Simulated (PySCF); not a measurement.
Someone meant to run DF-BLYP/def2-SVP in PySCF on Br4Hf, charge -1, doublet, at a GFN2-xTB geometry (such geometries of metal compounds can be far from the true shape) (the multiplicity is a formal guess) (core potentials on Hf) (in this run its highest filled SCF level lies above zero, so its values depend strongly on the basis, on diffuse functions most of all).

Input for PySCF:
```python
from pyscf import gto, scf, dft

mol = gto.Mole()
mol.atom = '''
    Hf   -0.00000000   -0.00000000    0.00000000
    Br    1.98265478   -0.57525219   -1.45471743
    Br    0.76757541    0.30647817    2.38640671
    Br   -1.05725078    2.13976563   -0.82562807
    Br   -1.69297941   -1.87099161   -0.10606121
'''
mol.basis = 'def2-svp'
mol.charge = -1
mol.spin = 1
mol.verbose = 4
mol.build()

mf = dft.UKS(mol)
mf.xc = 'blyp'
mf = mf.density_fit(auxbasis='def2-universal-jkfit')
mf.kernel()
mf.analyze()
```

It wrote (shortened):

```
spin_pop of  4 Br 3pz      -0.00000
spin_pop of  4 Br 4px       0.01588
spin_pop of  4 Br 4py       0.01029
spin_pop of  4 Br 4pz       0.00024
spin_pop of  4 Br 5px      -0.00208
spin_pop of  4 Br 5py       0.00006
spin_pop of  4 Br 5pz      -0.00016
spin_pop of  4 Br 3dxy     -0.00001
spin_pop of  4 Br 3dyz     -0.00001
spin_pop of  4 Br 3dz^2    -0.00000
spin_pop of  4 Br 3dxz     -0.00000
spin_pop of  4 Br 3dx2-y2    0.00000
spin_pop of  4 Br 4dxy      0.01625
spin_pop of  4 Br 4dyz     -0.00214
spin_pop of  4 Br 4dz^2     0.01646
spin_pop of  4 Br 4dxz      0.00847
spin_pop of  4 Br 4dx2-y2    0.00732
spin_pop of  4 Br 5dxy      0.00016
spin_pop of  4 Br 5dyz      0.00001
spin_pop of  4 Br 5dz^2     0.00005
spin_pop of  4 Br 5dxz      0.00000
spin_pop of  4 Br 5dx2-y2    0.00004
 ** Mulliken Spin Density (per atom)  **
spin density of  0 Hf =      0.14048
spin density of  1 Br =      0.08703
spin density of  2 Br =      0.14385
spin density of  3 Br =      0.56643
spin density of  4 Br =      0.06221

WARN: Weak orthogonality for localized orbitals 1.9123426347297756e-07

 ** Mulliken pop alpha/beta on meta-lowdin orthogonal AOs **
 ** Mulliken pop       alpha | beta **
In total           107.00000 | 106.00000
 ** Mulliken atomic charges   ( Nelec_alpha | Nelec_beta ) **
charge of  0Hf =     10.90831  (    30.61609     30.47561 )
charge of  1Br =     -3.03703  (    19.06203     18.97500 )
charge of  2Br =     -3.03714  (    19.09050     18.94665 )
charge of  3Br =     -2.75566  (    19.16105     18.59461 )
charge of  4Br =     -3.07847  (    19.07034     19.00813 )

WARN: System has nonzero charge -1; the dipole moment is origin-dependent.
Location of origin: [0. 0. 0.]

Dipole moment(X, Y, Z, Debye): -0.26157,  1.15440, -0.63410
```

**Question.** What went wrong, and how is it mended?

**Answer.** The core potential that belongs to the basis was left out. The run doesn't converge: `SCF not converged.`. Mend: add ecp for Hf.
```diff
 mol.basis = 'def2-svp'
+mol.ecp = {'Hf': 'def2-svp'}
 mol.charge = -1
```
The mended run converges to -10343.80180 Eh.
